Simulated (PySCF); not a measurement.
## Substituent chemical shifts

Parent skeleton `[AlH3-:1][O+:2]1[CH2:3][CH2:4][CH2:5][CH2:6]1`; one hydrogen on atom 3 is replaced by X. Hydrogens on one atom are averaged.

Averaged over atoms made equivalent by symmetry, fast rotation or ring inversion, gas phase, no relativistic terms, single conformer. PBE0-D3(BJ)/def2-SVP geometry; shieldings: GIAO PBE0/pcSseg-1; PySCF 2.14.0 with density-fitted response routines.

Referencing at the same level of theory: AlH4- for ²⁷Al (σ = 489.28 ppm); ¹⁷O (σ = 334.56 ppm) against H2O; TMS for ¹³C (σ = 184.41 ppm) and ¹H (σ = 31.27 ppm).

Parent (X = H): Al1 78.2, O2 40.0, C3 73.2, C4 28.6, C5 28.6, C6 73.2, H(Al1) 4.17, H(C3) 3.99, H(C4) 1.88 ppm. Effects are Δδ = δ(X) − δ(H), positive for deshielding.

Question: Order these by the shift of O2, most shielded first.
A. X = N=CH2
B. X = CH=NH
C. X = COO-

Answer: B (+8.1 ppm), C (+26.0 ppm), A (+55.9 ppm).

Question: Order these by the shift of H(C4), most shielded first.
A. X = COO-
B. X = N=CH2
C. X = CH2CN

Answer: A (-0.06 ppm), B (+0.07 ppm), C (+0.24 ppm).

Question: Order these by the shift of C6, most shielded first.
A. X = CH=NH
B. X = COO-
C. X = CH2CN

Answer: B (-3.3 ppm), A (-0.3 ppm), C (+2.4 ppm).

Experimental scales use liquid or dissolved standards, which lie at an offset from isolated H2O (liquid H2O: subtract about 36 ppm).

Time and hardware: 5 timed runs behind this (PBE0/pcSseg-1 NMR shielding; inputs of 17 to 21 atoms) took 27 to 89 s of wall time each (median 84 s), on one thread of Arm Neoverse N1 or Arm Neoverse V2 (where recorded). Some hosts were shared with other jobs, which can slow a run.
